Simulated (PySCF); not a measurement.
A series of derivatives of C=CC[SiH](Cl)N=C

Parent skeleton `[CH2:1]=[CH:2][CH2:3][SiH:4]([Cl:5])[N:6]=[CH2:7]`; one hydrogen on atom 7 is replaced by X. Hydrogens on one atom are averaged.

PySCF 2.14.0 with density-fitted response routines calculation with GFN2-xTB structure and shielding tensors at PBE0/pcSseg-1 (GIAO); non-relativistic, single conformer, no solvent model.

δ = σ(ref) − σ, references computed at the same level: 13C, 29Si, 1H vs TMS; 35Cl against HCl; NH3 for 15N.

Problem. Give δ (ppm) for X = vinyl, CH2SiH3, CH=NMe, propynyl, cPr, CH2CN, N=CH2, CN, CHCl2.

Solution. 
```csv
X,SMILES,C1,C2,C3,Si4,Cl5,N6,C7,H(C1),H(C2)
vinyl,C=C/C=N\[Si@H](Cl)CC=C,121.8,139.8,32.6,-21.0,26.1,391.7,177.6,5.28,5.74
CH2SiH3,C=CC[Si@@H](Cl)/N=C\C[SiH3],120.9,141.6,32.3,-18.8,1.2,369.9,182.1,5.29,6.31
CH=NMe,C=CC[Si@@H](Cl)/N=C/C=N/C,122.4,139.2,32.6,-10.5,24.2,416.0,179.0,5.31,5.76
propynyl,C=CC[Si@H](Cl)/N=C\C#CC,121.4,140.1,32.7,-15.1,23.4,412.8,161.0,5.29,5.85
cPr,C=CC[Si@@H](Cl)/N=C\C1CC1,121.2,140.6,32.0,-20.6,27.8,366.8,186.1,5.28,5.90
CH2CN,C=CC[Si@H](Cl)/N=C\CC#N,122.8,139.8,31.1,-19.1,-1.5,400.0,167.2,5.39,6.29
N=CH2,C=CC[Si@H](Cl)/N=C\N=C,121.7,138.6,32.6,-22.0,50.7,280.4,162.6,5.29,6.10
CN,C=CC[Si@@H](Cl)/N=C/C#N,124.3,137.6,31.7,-8.0,23.2,462.1,150.0,5.40,5.71
CHCl2,C=CC[Si@H](Cl)/N=C\C(Cl)Cl,124.0,138.5,30.8,-21.1,2.5,374.3,168.8,5.43,6.08
```

Problem. Which position responds most, and to which substituents?

Solution. N6: from 280.4 ppm with N=CH2 to 462.1 ppm with CN.

Experimental scales use liquid or dissolved standards, which lie at an offset from isolated NH3 (liquid NH3: subtract about 20 ppm). Unscaled 15N shifts of sp2 nitrogen come out 20 to 40 ppm too high even then.

Run times: 9 timed runs behind this (PBE0/pcSseg-1 NMR shielding; inputs of 16 to 22 atoms) took 81 s to 3.1 min of wall time each (median 95 s), on one thread of various Arm Neoverse and Intel Xeon processors. The hosts were shared with other jobs.
